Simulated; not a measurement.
Reaction (formal hydrolysis of the Al–B bond): `[BH2][Al]([CH3])[NH2]` + H₂O → `[CH3][Al]([NH2])[OH]` + BH₃

Computed with an electronic-structure code on PBE0-D4/def2-TZVP structures; ΔE is electronic, products minus reactants. CBS: MP2 limit from def2 TZ/QZ plus the TZ coupled-cluster correction, frozen cores. This one scheme is used for every species. DFT in def2-TZVPP. HSE06 is defined as in plane-wave codes. One conformer a species, not always the lowest.

CCSD(T)/CBS gives -1.71 eV.

Task: Another level gave -1.54 eV. Which?
A. HSE06-D4/def2-TZVPP
B. revPBE/def2-TZVPP
C. r2SCAN0-D4/def2-TZVPP
D. HF/def2-TZVPP

Result: B. revPBE -1.54, HSE06-D4 -1.59, HF/def2-TZVPP -1.89, r2SCAN0-D4 -1.75 eV.

Largest T1 diagnostic among the species: 0.011.

From BLYP to BHLYP (50 % exact exchange), in def2-TZVPP and without D4, ΔE moves by −0.10 eV. In def2-TZVPP, CCSD(T) changes the Hartree–Fock value by +0.17 eV (the triples alone add +0.02 eV) and MP2 changes it by +0.06 eV.

CCSD(T)/CBS has its own doubt, a few kJ/mol and more with outer-core shells, so smaller differences from it don't rank the levels.

Wall times of runs on species here (3 to 11 atoms): HSE06-D4/def2-TZVPP single point, 0.45 s; PBE0-D4/def2-TZVP vibrational analysis (4 runs), 0.8 s to 2.2 min each. They ran on 2 threads of Intel Xeon Platinum 8375C (where recorded). Some hosts were shared, so the times are rough. The program was a development build.
